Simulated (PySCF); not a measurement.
Molecule: `FC1=CC(=O)C=C(F)C1=C`, C₇H₄F₂O.

Geometry (Å), atoms numbered from 1 in this order:
```xyz
14

C     2.2687   -0.3152   -0.1104
C     0.9396   -0.1305   -0.0466
C     0.3249    1.1825    0.0595
F     1.1757    2.2210    0.0912
C    -0.9953    1.3881    0.1244
C    -1.9464    0.2704    0.0910
O    -3.1491    0.4375    0.1472
C    -1.3423   -1.0633   -0.0150
C    -0.0160   -1.2255   -0.0771
F     0.5129   -2.4561   -0.1743
H     2.6904   -1.3027   -0.1877
H     2.9486    0.5191   -0.0858
H    -1.4020    2.3845    0.2031
H    -2.0105   -1.9102   -0.0416
```

Frames of a GFN2-xTB Langevin trajectory at 200 K; GIAO PBE0/pcSseg-1 shieldings in PySCF 2.14, gas phase, non-relativistic; equivalent atoms averaged within each frame.

Chemical shifts δ = σref − σ; TMS for 13C (σref 186.93) and 1H (σref 31.72); 19F (σref 170.95) against CFCl3; 17O (σref 336.08) against H2O, all at this level. The references are static minima.

How do the shifts (ppm) fluctuate along the trajectory?

Answers


| time (fs) | C6 | C3/C9 | C2 | C1 | C5/C8 | F4/F10 | O7 | H11/H12 | H13/H14 |
| --- | --- | --- | --- | --- | --- | --- | --- | --- | --- |
| 250 | 183.6 | 174.1 | 136.5 | 135.8 | 115.4 | -115.9 | 664.4 | 6.90 | 5.96 |
| 425 | 192.9 | 178.0 | 140.8 | 132.6 | 117.8 | -119.3 | 764.5 | 7.02 | 6.92 |
| 625 | 195.5 | 174.3 | 131.2 | 129.6 | 116.6 | -117.6 | 727.5 | 6.22 | 6.01 |
| 800 | 193.0 | 173.0 | 134.4 | 136.9 | 117.6 | -117.7 | 710.2 | 6.99 | 6.08 |
| 1000 | 181.8 | 175.5 | 137.0 | 131.2 | 116.3 | -116.4 | 664.1 | 6.19 | 6.44 |
| mean of frames | 189.4 | 175.0 | 136.0 | 133.2 | 116.7 | -117.4 | 706.1 | 6.67 | 6.28 |
| standard deviation | 6.2 | 1.9 | 3.5 | 3.1 | 1.0 | 1.3 | 43.0 | 0.42 | 0.40 |

5 frames give an uncertainty of the mean of about the standard deviation over 2.2 at best, since frames this close in time may not be independent; classical motion lacks zero-point vibration, and the reference would need the same averaging.

Timing: 5 timed runs behind this (PBE0/pcSseg-1 NMR shielding; inputs of 14 atoms) took 45 to 57 s of wall time each (median 46 s), on one thread of Arm Neoverse N1. The hosts were shared with other jobs, which can slow a run.
